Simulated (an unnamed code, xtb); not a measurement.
**Redistribution: CHBrClF + C2H5F → C2H4ClF + CH2BrF**

Species: CHBrClF (bromochlorofluoromethane) `FC(Cl)Br`, singlet; C2H5F `CCF`, singlet; C2H4ClF (1-chloro-1-fluoroethane) `CC(F)Cl`, singlet; CH2BrF (bromofluoromethane) `FCBr`, singlet. The partners trade Br for CH3; both sit on C, so the bond types are kept.

Shapes, held fixed at every level: PBE0-D4/def2-TZVP. Programs: unnamed code, xtb 6.7.1. The zero-point and thermal change to 298 K, harmonic and unscaled (PBE0-D4/def2-TZVP), is +0.8 kJ/mol.

```csv
level,kind,ΔH(298 K) (kJ/mol),less CCSD(T)/def2-TZVPP
GFN2-xTB,semi-empirical,-19.5,+2.6
HF/def2-TZVPP,Hartree–Fock,-28.5,-6.4
SPW92/def2-TZVPP,LDA,-18.6,+3.5
wB97X-V/def2-TZVPP,range-separated hybrid,-21.8,+0.3
MP2/def2-SVP,perturbation theory,-20.7,+1.4
CCSD(T)/def2-SVP,coupled cluster or CI,-21.6,+0.5
CCSD/def2-TZVPP,coupled cluster or CI,-22.9,-0.8
CCSD(T)/def2-TZVPP,coupled cluster or CI,-22.1,0.0
```

The highest level, CCSD(T)/def2-TZVPP, gives ΔH(298 K) = -22.1 kJ/mol; the levels span -28.5 to -18.6. The column of differences is taken from that level and isn't an error. No measured value is set beside it here. Relativity is left out for Br unless named. Correlated rows may include outer-core shells of Br, which these sets cover unevenly.
